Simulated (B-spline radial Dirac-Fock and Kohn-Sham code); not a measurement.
How the binding energies of Sg¹⁰⁴⁺ add up

System: the Sg¹⁰⁴⁺ ion in the configuration 1s2 (predicted ground configuration); nuclear rms radius 5.9666 fm (A = 269).

Calculated with an atomic code on a B-spline grid, using Dirac-Fock energy differences between relaxed states, corrected for Breit and QED terms. Correlation energy is missing from these numbers. Energies are counted from the vacuum level.

All terms are in eV, carry their sign (relaxation lowers the binding energy) and add up to the binding energy; ⟨r⟩ is the mean radius of the orbital in the initial state.

| subshell | −ε (Koopmans) | relaxation | Breit | QED | binding energy | ⟨r⟩ (bohr) |
| --- | --- | --- | --- | --- | --- | --- |
| K (1s) | 183824.0 | -3.18 | -543.71 | -440.01 | 182837.1 | 0.011 |

For the deepest level, K (1s), the Breit terms make up -0.297 % of the binding energy, QED -0.241 % and orbital relaxation -0.002 %.

Going to the tabulated ground configuration of the next ion removes an electron from K (1s), computed at 182837.1 eV. NIST lists 182833 ± 11 eV as the ionisation energy of this species (theoretical), -4.14 eV from the computed value, within the stated uncertainty.
